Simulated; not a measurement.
Removal energies from the bohrium ion Bh7+, [Rn] 5f14, by Delta-SCF beside the eigenvalue of the level emptied. Method: scalar-relativistic Kohn-Sham, PBEsol, spin-polarised, spherical densities, finite nucleus; Fermi nuclear charge, rms radius of each element as measured or else 0.836 A^(1/3) + 0.57 fm; computed with a radial shooting solver on a logarithmic mesh with Libxc functionals. Open shells are filled with parallel spins first.

| removed from | final configuration | Delta-SCF (eV) | -eigenvalue (eV) |
|---|---|---|---|
| 5f | [Rn] 5f13 | 134.14 | 122.80 |
| 6p | [Hg] 5f14 6p5 | 135.64 | 127.43 |
| 6s | [Xe] 4f14 5d10 5f14 6s1 6p6 | 193.13 | 183.59 |
| 5d | [Xe] 4f14 5d9 5f14 6s2 6p6 | 304.98 | 292.61 |

Timing: 5 timed runs behind this needed 0.26 s of wall time each, on one thread (processor not recorded).
